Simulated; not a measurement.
The potassium ion K4.5+, configuration [Ne] 3s2 3p(up 2, down 0.5) (fractional occupations, a model configuration). Calculated with a radial shooting solver on a logarithmic mesh with Libxc functionals: non-relativistic Kohn-Sham, BLYP, spin-polarised, spherical densities, point nucleus.

Unscreened Slater integrals over Kohn-Sham orbitals (hartree). They are taken over the spin-up orbitals.

| integral | value |
|---|---|
| F0(3p,3p) | 0.74076 |
| F2(3p,3p) | 0.37800 |
| F0(3p,3s) | 0.75805 |
| G1(3p,3s) | 0.50816 |
| F0(3p,2p) | 0.99754 |
| F2(3p,2p) | 0.20060 |
| G0(3p,2p) | 0.081764 |
| G2(3p,2p) | 0.084049 |
| F0(3s,3s) | 0.77710 |
| F0(3s,2p) | 1.0266 |
| G1(3s,2p) | 0.087635 |
| F0(2p,2p) | 2.6178 |
| F2(2p,2p) | 1.2222 |

Derived for the open shells (J is the average intra-shell exchange parameter used in DFT+U). 3p: J = F2/5 = 0.07560 hartree.

The calculation behind this took 0.1 s of wall time on one thread of Arm Neoverse V2. The host was shared with other jobs.
